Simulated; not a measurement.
Family: Si29H36, surface. All species are isolated molecules in the gas phase. Each species was relaxed from one start; no search for lower structures was made at this level.

All values below come from B3LYP-D3(BJ)/def2-SVP // PBE-D3(BJ)/def2-SVP. B3LYP has the VWN-RPA correlation part, as in Gaussian.

```csv
species,dipole moment (D),vertical ionisation energy (Delta-SCF) (eV)
one H removed (Si29H35 (one dangling bond)),0.05,–
one H replaced by F (Si29H35-F),1.48,8.01
one H replaced by OH (Si29H35-OH),–,7.87
one H replaced by NH2 (Si29H35-NH2),–,7.69
one H replaced by SH (Si29H35-SH),–,7.77
one H replaced by vinyl (Si29H35-vinyl),–,7.85
```
